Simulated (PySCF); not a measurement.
Geometry:
```json
{"atom": "B1", "x (Å)": "-1.001", "y (Å)": "-1.255", "z (Å)": "-0.118"}
{"atom": "B2", "x (Å)": "-1.207", "y (Å)": "0.184", "z (Å)": "0.843"}
{"atom": "B3", "x (Å)": "0.887", "y (Å)": "0.564", "z (Å)": "-1.036"}
{"atom": "B4", "x (Å)": "0.007", "y (Å)": "1.395", "z (Å)": "0.296"}
{"atom": "B5", "x (Å)": "0.434", "y (Å)": "-0.297", "z (Å)": "0.431"}
{"atom": "B6", "x (Å)": "0.216", "y (Å)": "-1.036", "z (Å)": "-1.208"}
{"atom": "H7", "x (Å)": "-1.467", "y (Å)": "-2.250", "z (Å)": "0.361"}
{"atom": "H8", "x (Å)": "-1.793", "y (Å)": "0.290", "z (Å)": "1.881"}
{"atom": "H9", "x (Å)": "1.932", "y (Å)": "0.967", "z (Å)": "-1.458"}
{"atom": "H10", "x (Å)": "0.423", "y (Å)": "2.314", "z (Å)": "0.939"}
{"atom": "C11", "x (Å)": "1.460", "y (Å)": "-0.794", "z (Å)": "1.474"}
{"atom": "N12", "x (Å)": "2.229", "y (Å)": "-1.174", "z (Å)": "2.253"}
{"atom": "H13", "x (Å)": "0.922", "y (Å)": "-1.821", "z (Å)": "-1.775"}
{"atom": "H14", "x (Å)": "-1.936", "y (Å)": "-0.294", "z (Å)": "-0.174"}
{"atom": "H15", "x (Å)": "-1.300", "y (Å)": "1.445", "z (Å)": "0.287"}
{"atom": "H16", "x (Å)": "0.102", "y (Å)": "1.697", "z (Å)": "-0.973"}
{"atom": "H17", "x (Å)": "0.065", "y (Å)": "0.063", "z (Å)": "-1.964"}
```

PySCF calculation with σ from GIAO-B3LYP/pcSseg-1 and structure optimised with PBE0-D3(BJ)/def2-SVP; equivalent nuclei averaged, gas phase, relativity neglected, single conformer.

Shifts are taken against calculated references (same method and geometry level): TMS for ¹³C, ¹H; ¹¹B vs BF3·OEt2; ¹⁵N against NH3.

| atoms | nucleus | count | δ (ppm) |
| --- | --- | --- | --- |
| B2/B3 | ¹¹B | 2 | 15.1 |
| H14/H17 | ¹H | 2 | ? |
| H8/H9 | ¹H | 2 | 5.08 |
| H10 | ¹H | 1 | ? |
| B4 | ¹¹B | 1 | -11.7 |
| B5 | ¹¹B | 1 | -56.5 |
| N12 | ¹⁵N | 1 | 342.8 |
| H7/H13 | ¹H | 2 | 5.05 |
| H15/H16 | ¹H | 2 | 0.25 |
| B1/B6 | ¹¹B | 2 | ? |
| C11 | ¹³C | 1 | 122.8 |

Estimate the values marked ?.

## Answers


- H10: 3.43 ppm, hydrogen on a boron bonded to 3 B
- H14/H17: -2.35 ppm, bridging hydrogen
- B1/B6: 19.9 ppm, boron bonded to 3 B, 2 H

Hydrogens on boron are broadened and split by ¹¹B (spin 3/2, 80 %) and 10B (spin 3). A carbon bonded to boron is broadened by the quadrupolar boron nucleus and is often missing from a measured spectrum. Shifts are as computed. Against solution values, carbons near 30 ppm lie about +2 ppm off and those near 130 ppm about +6 ppm. Of 1211 compounds with measured shifts, 218 miss one by over three times the rms of a fit or turn the order of signals round; such compounds aren't used in these exercises. Experimental scales use liquid or dissolved standards, which lie at an offset from isolated NH3 (liquid NH3: subtract about 20 ppm). Unscaled 15N shifts of sp2 nitrogen come out 20 to 40 ppm too high even then.

The B3LYP/pcSseg-1 NMR shielding run behind this (17 atoms in its input) took 24 s on one thread of Intel Xeon Platinum 8488C, with a peak memory of 1 GiB. The host was shared with other jobs.
